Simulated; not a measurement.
Reactions of `CSB(C)C`.

Calculated with an electronic-structure code (gas phase, PBE0-D4/def2-TZVP geometries, no zero-point term in ΔE). CCSD(T)/CBS is the MP2 limit (def2-TZVPP, def2-QZVPP) plus CCSD(T) − MP2 in def2-TZVPP, frozen cores. This one scheme is used for every species. DFT in def2-TZVPP. Triplets are unrestricted, without spin–orbit coupling. For Br outer-core shells are correlated without core-valence functions, which leaves a few kJ/mol of doubt a bond. Scalar relativity is left out up to krypton. Each species was taken in one conformer, which may not be the lowest.

```csv
reaction,ωB97M-V (kJ/mol)
`CSB(C)C` + HCl → `CB(C)Cl` + CH₃SH,-10
`CSB(C)C` + CH₃NH₂ → `CNB(C)C` + CH₃SH,-44
`CSB(C)C` + `N[SiH3]` → `CB(C)N[SiH3]` + CH₃SH,-34
`CSB(C)C` + H₂O → `CSB(C)O` + CH₄,-122
`CSB(C)C` + `C[Si](N)(O)Cl` → `CO[Si](C)(N)Cl` + `CB(C)S`,43
`CSB(C)C` + `CNCN` → `CNC(C)N` + `CB(C)S`,-22
`CSB(C)C` + HBr → `CSB(C)Br` + CH₄,-86
`CSB(C)C` + NH₃ → `CSB(C)N` + CH₄,-106
`CSB(C)C` → `[CH2]` (triplet) + `CB(C)S`,429
`CSB(C)C` + H₂ → `CBC` + CH₃SH,77
```

Question: Give the CCSD(T)/CBS values in the same order. (An estimate is asked.)

Answer: The calculation gave: -6, -41, -32, -116, 46, -23, -91, -104, 427, 81 kJ/mol.

Largest T1 diagnostic: 0.012, for `CSB(C)O`.

Wall times of runs on species here: PBE0-D4/def2-TZVP vibrational analysis (20 runs), 0.15 s to 5.2 min each. They ran on 2 to 4 threads of various AMD EPYC, Arm Neoverse and Intel Xeon processors (where recorded). Some shared hosts; development build.
